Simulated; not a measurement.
Effect of the nuclear size on the actinium ion Ac3+, [Rn]. Calculated with a radial shooting solver on a logarithmic mesh with Libxc functionals: Dirac Kohn-Sham, exchange-only LDA, spin-unpolarised, spherical densities, finite nucleus; Fermi nuclear charge, rms radius 5.6697 fm. The rms radius is varied about that value; shifts are against it.

rms radius (fm)	total energy shift (eV)	density at nucleus (e/bohr^3)	1s1/2 shift (meV)	2s1/2 shift (meV)	5p1/2 shift (meV)	6s1/2 shift (meV)	6p1/2 shift (meV)	6p3/2 shift (meV)	7s1/2 (empty) shift (meV)
4.961	-62.2	5.174e+06	-24300	-3970	-0.866	-11.0	0.214	1.02	-2.34
5.4883	-16.3	4.908e+06	-6380	-1040	-0.229	-2.89	0.056	0.267	-0.613
5.6697	0	4.825e+06	0.000	0.000	0.000	0.000	0.000	0.000	0.000
5.9815	28.6	4.692e+06	11200	1820	0.405	5.06	-0.097	-0.469	1.08
6.248	53.7	4.586e+06	21000	3420	0.763	9.49	-0.182	-0.880	2.02

Slopes of the eigenvalues against <r^2> in GHz/fm^2, as finite differences over the two radii next to the reference (eigenvalue slopes, not the field-shift constants of lines): 1s1/2 751000, 2s1/2 122000, 5p1/2 27.1, 6s1/2 340, 6p1/2 -6.55, 6p3/2 -31.5, 7s1/2 (empty) 72.1.

Timing: 5 timed runs behind this took 0.17 s of wall time each, on one thread (processor not recorded).
